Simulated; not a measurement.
One geometry of Cu(cat)(dadH) (C8H8CuN2O2), several levels of theory.

```yaml
crystal:
  periodic: [false, false, false]
  atoms:
    - {symbol: Cu, position_ang: [-0.901176, -0.902297, 0.001981]}
    - {symbol: O, position_ang: [1.010293, -0.778773, 0.394113]}
    - {symbol: C, position_ang: [1.422958, 0.428116, 0.206603]}
    - {symbol: C, position_ang: [2.772686, 0.834893, 0.385124]}
    - {symbol: C, position_ang: [3.123454, 2.159229, 0.186263]}
    - {symbol: C, position_ang: [2.154327, 3.125979, -0.201113]}
    - {symbol: C, position_ang: [0.829987, 2.772836, -0.395684]}
    - {symbol: C, position_ang: [0.425565, 1.423003, -0.212743]}
    - {symbol: O, position_ang: [-0.781223, 1.008180, -0.396110]}
    - {symbol: H, position_ang: [3.504717, 0.080786, 0.687367]}
    - {symbol: H, position_ang: [4.160976, 2.474202, 0.333586]}
    - {symbol: H, position_ang: [2.467401, 4.163602, -0.351761]}
    - {symbol: H, position_ang: [0.074080, 3.503073, -0.697788]}
    - {symbol: N, position_ang: [-2.786256, -1.127967, 0.545314]}
    - {symbol: C, position_ang: [-3.271558, -2.301414, 0.216084]}
    - {symbol: C, position_ang: [-2.297375, -3.275471, -0.199431]}
    - {symbol: N, position_ang: [-1.125800, -2.789471, -0.534208]}
    - {symbol: H, position_ang: [-3.493736, -0.413017, 0.725390]}
    - {symbol: H, position_ang: [-4.343198, -2.541511, 0.247301]}
    - {symbol: H, position_ang: [-2.535843, -4.347583, -0.226071]}
    - {symbol: H, position_ang: [-0.410270, -3.496405, -0.714229]}
basis:
  gaussian: {orbitals: def2-SVP, initial_orbitals: start.molden}
magnetization: {spin_polarized: true, initial_magnetization: 1}
hamiltonian: {xc: {name: LC-wPBE, parameters: {omega: 0.3/bohr}}}
scf: {omitted_lower_state_checks: [starts]}
output: {orbitals: {seedname: orbitals}}
```

The file start.molden holds the orbitals of an earlier run on this structure, at another level or in another basis.

```sh
$ dft run in.yaml --threads 2 --pin off --events-out ev --progress --plain --max-ram 32768MiB --backend cuda --devices 0, --max-vram 18GiB
```

Shortened log:

```
Functional definition: LC-wPBE
2742 factors; their error is unknown
548 factors; integrals over basis functions are off by at most 3.8e-5 eV
mean field evaluation 1: about -60105.5313 eV, gradient 1.0e1 eV
mean field evaluation 2: about -60106.1495 eV, gradient 5.8e-1 eV
mean field evaluation 4: about -60105.9963 eV, gradient 3.7e-1 eV
mean field evaluation 8: about -60105.9970 eV, gradient 4.2e-5 eV
mean field -60105.99696694 eV, -2208.8546472269 hartree, gradient 4.2e-5 eV, S^2 1.187621; 0 other end points of the search recorded, 0 dependent functions left out
reference -60105.99696696 eV, -2208.8546472277 hartree; 58, 57 occupied and 181, 182 virtual orbitals, 2742 factors
Total energy: -60105.99696696 eV, -2208.8546472277 hartree
Checks for a lower state left out: starts
```

Hardware: 2 threads of AMD EPYC 7R13 on a shared host and a share (18 GiB) of an NVIDIA H100 80GB HBM3. Wall time 13 s, peak host memory 0.93 GiB.

As the first input, with `hamiltonian: {xc: pbe0, dispersion: d4}` (abridged; 9.5 s):

```
Functional definition: PBE0
mean field -60099.47383723 eV, -2208.6149266316 hartree, gradient 8.5e-5 eV, S^2 1.277834
Total energy: -60100.07598587 eV, -2208.6370551860 hartree
Checks for a lower state left out: starts
```

The first input with `gaussian: {orbitals: 6-31G}`, `hamiltonian: {xc: {name: B3LYP}, dispersion: d4}` (abridged; 9.5 s):

```
Functional definition: B3LYP
mean field evaluation 16: about -60131.1233 eV, gradient 3.3e-2 eV
mean field -60131.12336146 eV, -2209.7780251943 hartree, gradient 8.5e-5 eV, S^2 1.294970
Total energy: -60132.24948872 eV, -2209.8194096077 hartree
Checks for a lower state left out: starts
```

The first input with `gaussian: {orbitals: def2-TZVP, initial_orbitals: start.molden}`, `correlation: {method: mp2, frozen_orbitals: {C: 1, Cu: 9, H: 0, "N": 1, O: 1}}` and without the key `hamiltonian` (abridged; 17 s):

```
Functional definition: HF
mean field evaluation 16: about -60012.4999 eV, gradient 7.4e-5 eV
mean field -60012.49985287 eV, -2205.4186916594 hartree, gradient 2.2e-6 eV, S^2 2.013268
21 core orbitals not correlated: weight in the atoms' cores, before any rotation towards them, 1.000 or more for the frozen orbitals, at most 0.000 for the correlated occupied ones
second order -65.50861758 eV of doubles, -0.00000000 eV of singles
Total energy: -60078.00847045 eV, -2207.8260889523 hartree
Checks for a lower state left out: starts
```

Geometry: r2SCAN-D4/def2-SVP.

The 6-31G sets use Cartesian d functions. B3LYP takes the VWN-RPA correlation. Correlated methods freeze 21 core orbitals. At LC-ωPBE (ω = 0.30 bohr⁻¹)/def2-SVP, PBE0-D4/def2-SVP, B3LYP-D4/6-31G, MP2/def2-TZVP the charge 0 doublet is spin-contaminated (final ⟨S²⟩ up to 2.01, 0.75 for a pure state).
